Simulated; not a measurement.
Reactions of C4H9Cl3SiTe, SMILES `CC(C)(C)[Te][Si](Cl)(Cl)Cl`.

Calculated with an electronic-structure code (gas phase, PBE0-D4/def2-TZVP geometries, no zero-point term in ΔE). CCSD(T)/CBS adds triple-zeta CCSD(T) − MP2 to the extrapolated MP2 energy (def2 sets, frozen cores). This one scheme is used for every species, atoms too. No spin–orbit coupling; open shells (•) take unrestricted orbitals. Spin–orbit coupling would lower the free atoms: a little for C, Cl, Si; strongly for Te. def2 core potentials past Kr. For Te outer-core shells are correlated without core-valence functions, so the limit isn't a true one: a few kJ/mol of doubt a bond, and 10 to 20 or more in all where bonds break to atoms. Each species was taken in one conformer, which may not be the lowest.

Q: Order these by ΔE at CCSD(T)/CBS, lowest first. (Estimate.)
A. `CC(C)(C)[Te][Si](Cl)(Cl)Cl` + HCl → `Cl[Si](Cl)(Cl)[TeH]` + `CC(C)(C)Cl`
B. `CC(C)(C)[Te][Si](Cl)(Cl)Cl` + NH₃ → `CC(C)(C)N` + `Cl[Si](Cl)(Cl)[TeH]`
C. `CC(C)(C)[Te][Si](Cl)(Cl)Cl` → `Cl[Si](Cl)(Cl)[TeH]` + `C=C(C)C`
D. `CC(C)(C)[Te][Si](Cl)(Cl)Cl` + H₂ → `Cl[Si](Cl)(Cl)[TeH]` + `CC(C)C`
E. `CC(C)(C)[Te][Si](Cl)(Cl)Cl` → 4 C• + 3 Cl• + 9 H• + Si• + Te•

A: D (-34.5 kJ/mol), A (+21.6 kJ/mol), B (+42.2 kJ/mol), C (+113.0 kJ/mol), E (+6706.9 kJ/mol).

Largest T1 diagnostic: 0.012, for Si•.

Wall-clock times of runs on species here (2 to 18 atoms): PBE0-D4/def2-TZVP relaxation (9 runs), 0.15 to 34 s each on 2 to 6 threads, plus one NVIDIA H100 GPU for one of the runs; PBE0-D4/def2-TZVP vibrational analysis (8 runs), 0.15 s to 5.1 min each on 2 to 4 threads. They ran on various AMD EPYC, Arm Neoverse and Intel Xeon processors (where recorded). Some hosts and some GPUs were shared, and the program was a development build.
